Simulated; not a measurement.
Q: Name a neutral molecule of C, S, Se and H with HOMO–LUMO gap (ωB97M-V/def2-TZVPP) between 8.25 and 8.55 eV and LUMO energy (PBE/def2-TZVPP) between -3.15 and -2.85 eV (PBE0-D4/def2-TZVP geometry).

A: `S=C1C[Se]1` (8.46 eV, -3.11 eV); `C[Se]CC=S` (8.45 eV, -3.06 eV). Other molecules can fit too; these were computed, each in one conformer that needn't be the lowest.

Wall time of a run on species here: PBE0-D4/def2-TZVP vibrational analysis, 2 min. It ran on 2 threads of Arm Neoverse V1. Shared host; development build.
